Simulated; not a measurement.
The cluster Si4C6. Charge 0, multiplicity 3. Geometry PBE-D4/def2-SVP, that of the neutral singlet.

| atom | x (Å) | y (Å) | z (Å) |
| --- | --- | --- | --- |
| Si1 | -2.0792 | -2.0009 | -1.4428 |
| Si2 | -0.9504 | -0.8598 | 2.9711 |
| Si3 | 0.4888 | 0.5172 | 1.7622 |
| Si4 | 2.4665 | 2.3450 | -0.6475 |
| C5 | 1.3776 | 1.3331 | 0.3565 |
| C6 | 0.2486 | 0.1881 | -1.5433 |
| C7 | -1.1974 | -1.1428 | -0.1160 |
| C8 | -0.7119 | -0.7177 | -1.4421 |
| C9 | -0.7650 | -0.7043 | 1.1590 |
| C10 | 1.1225 | 1.0422 | -1.0571 |

At PBE-D4/def2-TZVP the gap within one spin of the charge 0 triplet nearly closes, so an electron or hole may be smeared out by delocalisation error. At PBE0-D4/def2-TZVP a singlet of charge 0 lies 1.29 eV below the triplet at the same geometry. The structure comes from a short search, and lower isomers may exist.

Estimate the α-spin orbital energies around the gap (eV) with PBE-D4/def2-TZVP, r2SCAN-D4/def2-TZVP, PBE0-D4/def2-TZVP.


```
orbital  PBE-D4/def2-TZVP  r2SCAN-D4/def2-TZVP  PBE0-D4/def2-TZVP
 HOMO−5             -7.32                -7.59              -8.47
 HOMO−4             -6.78                -7.04              -7.87
 HOMO−3             -6.10                -6.29              -7.02
 HOMO−2             -5.56                -5.84              -6.33
 HOMO−1             -5.26                -5.40              -6.05
   HOMO             -3.94                -4.09              -4.52
   LUMO             -3.33                -3.36              -2.69
 LUMO+1             -3.27                -3.25              -2.65
 LUMO+2             -2.93                -2.89              -2.21
 LUMO+3             -2.51                -2.40              -1.73
 LUMO+4             -1.85                -1.74              -1.01
 LUMO+5             -0.96                -0.73              -0.15
 β HOMO             -5.12                -5.27              -5.91
 β LUMO             -4.98                -4.89              -4.31
```

Wall-clock times with 10 atoms in the input: PBE-D4/def2-TZVP single point, 24 s; PBE0-D4/def2-TZVP single point, 39 s; r2SCAN-D4/def2-TZVP single point, 54 s. They ran on 4 threads of Arm Neoverse V2. Launch command: `dft run in.yaml --threads 4 --pin off --events-out ev --progress --plain --max-ram 4787MiB`. This isn't a like-for-like benchmark. The hosts were shared, and the program was a development build.
